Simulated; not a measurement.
Two isomers of C4H6Si: A = `C#CC(=C)[SiH3]`, B = `C=C1[SiH2]C1=C`.

Computed with an electronic-structure code on PBE0-D4/def2-TZVP structures; ΔE is electronic, products minus reactants. CCSD(T)/CBS is the MP2 limit (def2-TZVPP, def2-QZVPP) plus CCSD(T) − MP2 in def2-TZVPP, frozen cores. DFT in def2-TZVPP. B3LYP here is the variant with VWN-RPA as its local correlation; programs differ in this.

A:

```xyz
11

C    -1.0616    2.3074   -0.2179
C    -0.6223    1.1905   -0.3158
C    -0.0736   -0.1175   -0.3380
C    -0.1373   -0.9002   -1.4221
Si    0.7553   -0.7080    1.2401
H    -1.4566    3.2933   -0.1511
H     0.2885   -1.8973   -1.4177
H    -0.6148   -0.5678   -2.3384
H    -0.2212   -0.7082    2.3591
H     1.8815    0.1938    1.5921
H     1.2622   -2.0859    1.0096
```

B:

```xyz
11

C     0.9059   -1.5185    0.7764
C     0.1690   -0.4338    0.5623
Si   -0.9619    0.9293    1.0395
C    -0.1819    0.4458   -0.5488
C     0.0832    0.5630   -1.8454
H     0.9757   -1.9708    1.7598
H     1.4674   -1.9960   -0.0237
H    -0.4528    2.0946    1.7996
H    -2.3984    0.6604    1.2823
H    -0.3453    1.3615   -2.4413
H     0.7391   -0.1353   -2.3608
```

Which isomer does CCSD(T)/CBS put lower? Give the gap. (An estimate is asked.)

The calculation gave: A, by 45.1 kJ/mol.

Give E(B) − E(A) in kJ/mol with CCSD(T)/def2-TZVPP, CCSD/def2-TZVPP, PBE0-D4, MP2/def2-TZVPP, r2SCAN-D4, HF/def2-TZVPP, B3LYP. (An estimate is asked.)

Computed: CCSD(T)/def2-TZVPP 46.3, CCSD/def2-TZVPP 51.1, PBE0-D4 18.8, MP2/def2-TZVPP 51.4, r2SCAN-D4 22.1, HF/def2-TZVPP 74.6, B3LYP 39.0. None reverses the order clearly.

Largest T1 diagnostic: 0.013.

In def2-TZVPP, CCSD(T) changes the Hartree–Fock value by −28.3 kJ/mol (the triples alone add −4.8 kJ/mol) and MP2 changes it by −23.2 kJ/mol. From PBE to PBE0 (25 % exact exchange), in def2-TZVPP and without D4, E(B) − E(A) moves by +5.4 kJ/mol.

Wall times of runs on species here (11 atoms): PBE0-D4/def2-TZVPP single point (2 runs), 1.5 to 3.8 s each; r2SCAN-D4/def2-TZVPP single point (2 runs), 2 to 6 s each; MP2/def2-QZVPP single point (2 runs), 13 to 26 s each; PBE0-D4/def2-TZVP relaxation (2 runs), 15 to 33 s each; CCSD(T)/def2-TZVPP single point (2 runs), 32 s to 1.7 min each. They ran on 4 threads of AMD EPYC 7R43 or Intel Xeon 6975P-C. The hosts were shared with other jobs. The program was a development build.
